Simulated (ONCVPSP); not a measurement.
Lr (Z = 103), ONCV: configuration errors across variants

* Element: lawrencium (Lr)
* Generator: ONCVPSP 4.0.1
* Type: optimised norm-conserving Vanderbilt (ONCV)
* Functional: LDA (Perdew-Wang 92)
* Relativity: scalar-relativistic
* Frozen core: [Xe] 4f14 5d10
* Valence charge: 25
* Reference configuration: 5f14 6s2 6p6 7s2 (charge +1)
* Partial waves: 6s+7s: rc 2.15 bohr, ncon 5, nbas 9, qcut 4.9 1/bohr, 3 projectors, debl 0.6 Ha; 6p: rc 1.70 bohr, ncon 4, nbas 8, qcut 4.2 1/bohr, 2 projectors, debl 2 Ha; d scattering state at 0.08 Ha: rc 2.30 bohr, ncon 4, nbas 8, qcut 3.6 1/bohr, 2 projectors, debl 2.2 Ha; 5f: rc 1.40 bohr, ncon 4, nbas 8, qcut 12.9 1/bohr, 2 projectors, debl 3 Ha
* Local potential: polynomial inside 1.30 bohr (lpopt 4, dvloc0 -1 Ha)
* Core correction: polynomial model core, fcfact 0.2

In the d channel the program set the typed energies aside and used 0.050, 2.250 Ha.

All-electron excitation energies from the reference (eV): (1) 5f14 6s2 6p6 7s2 7p1 -3.981; (2) 5f14 6s2 6p6 7s1 15.167; (3) 5f14 6s2 6p6 7s0 37.356; (4) 5f14 6s2 6p6 6d0.5 7s1.5 7p1 -2.165.

Errors AE − PS in meV (a dash: test not solved or not reliable):

| change | (1) | (2) | (3) | (4) | bound ghosts | GHOST(+) flags above zero |
| --- | --- | --- | --- | --- | --- | --- |
| base | +2.5 | -9.8 | -26 | -2.1 | none | s |
| p: rc 1.14; local potential polynomial inside 1.14 bohr (lpopt 4, dvloc0 -1 Ha) | +2.5 | -9.8 | -26 | -2.3 | none | s, p |
| p: rc 1.6 | +2.5 | -9.8 | -26 | -2.2 | none | s |
| p: rc 1.84 | +2.6 | -9.8 | -26 | -2.0 | none | s |
| p: rc 2.04 | +2.8 | -9.8 | -26 | -1.8 | none | s |
| p: rc 2.26 | +3.1 | -9.7 | -26 | -1.4 | none | s |
| p: rc 2.5 | +3.5 | -9.8 | -26 | -1.0 | none | s |

Give the same row for: p: rc 1.44.

+2.5, -9.8, -26, -2.3; bound ghosts: none; GHOST(+) flags above zero: s, p.

Run times: 7 timed runs behind this needed 5.6 to 6.4 s of wall time each (median 5.8 s), on one thread (processor not recorded).
